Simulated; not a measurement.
All-electron atom: Es III in [Hg] 5f11 6p5.5 7s0.5 (fractional occupations, a model configuration).

All-electron calculation, Dirac Kohn-Sham, HCTH/407, spin-unpolarised, spherical densities, finite nucleus; open shells fill j = l - 1/2 first; Fermi nuclear charge, rms radius 5.85 fm (estimated from 0.836 A^(1/3) + 0.57 fm). Program: a radial shooting solver on a logarithmic mesh with Libxc functionals.

Energy parts (eV):
part                       energy
total                  -924784.32
kinetic                1181515.83
electron-nucleus      -2431141.07
Hartree                 340261.37
exchange-correlation    -15420.45

Orbitals (lengths in bohr, moments of r in powers of bohr; <r^-3> diverges for s and p1/2; r(90%) holds 90 % of the orbital's charge):
| orbital | occ. | eigenvalue (eV) | <r^-3> | r(90%) | <r^4> |
|---|---|---|---|---|---|
| 1s1/2 | 2 | -138570.5 | - | 0.0228 | 1.316e-07 |
| 2s1/2 | 2 | -26659.48 | - | 0.0801 | 0.00001714 |
| 2p1/2 | 2 | -25819.04 | - | 0.0689 | 9.521e-06 |
| 2p3/2 | 4 | -20271.51 | 46290 | 0.0838 | 0.00002058 |
| 3s1/2 | 2 | -6898.915 | - | 0.195 | 0.0006079 |
| 3p1/2 | 2 | -6505.076 | - | 0.187 | 0.0005063 |
| 3p3/2 | 4 | -5201.821 | 11870 | 0.214 | 0.0008854 |
| 3d3/2 | 4 | -4578.243 | 2131 | 0.191 | 0.0005487 |
| 3d5/2 | 6 | -4325.422 | 1565 | 0.198 | 0.0006405 |
| 4s1/2 | 2 | -1842.378 | - | 0.407 | 0.01188 |
| 4p1/2 | 2 | -1658.835 | - | 0.407 | 0.01182 |
| 4p3/2 | 4 | -1306.125 | 3265 | 0.460 | 0.01942 |
| 4d3/2 | 4 | -1014.880 | 559.5 | 0.463 | 0.01947 |
| 4d5/2 | 6 | -951.7812 | 398.7 | 0.478 | 0.02221 |
| 4f5/2 | 6 | -567.3693 | 103.0 | 0.472 | 0.02089 |
| 4f7/2 | 8 | -549.9243 | 95.39 | 0.479 | 0.02223 |
| 5s1/2 | 2 | -433.6877 | - | 0.815 | 0.1955 |
| 5p1/2 | 2 | -358.0549 | - | 0.847 | 0.2261 |
| 5p3/2 | 4 | -267.3936 | 833.7 | 0.962 | 0.3772 |
| 5d3/2 | 4 | -156.3292 | 122.0 | 1.08 | 0.5870 |
| 5d5/2 | 6 | -142.8684 | 85.18 | 1.12 | 0.6829 |
| 5f5/2 | 6 | -22.4331 | 11.49 | 1.77 | 4.888 |
| 5f7/2 | 5 | -20.5921 | 10.26 | 1.85 | 5.824 |
| 6s1/2 | 2 | -74.5993 | - | 1.81 | 4.759 |
| 6p1/2 | 2 | -52.0848 | - | 2.04 | 7.584 |
| 6p3/2 | 3.5 | -37.8836 | 121.6 | 2.43 | 15.17 |
| 7s1/2 | 0.5 | -16.5318 | - | 4.70 | 207.6 |

The highest occupied level is 7s1/2 at -16.532 eV. Summed over all electrons, <r^2> = 56.43 bohr^2, which gives a Langevin (diamagnetic) susceptibility term of -44.7 x 10^-6 cm^3/mol. The density falls to 0.001 e/bohr^3 at r = 3.91 bohr. The electron density at the nucleus is 1.119e+07 e/bohr^3.

Cost: the calculation behind this took 0.18 s on one thread (processor not recorded).
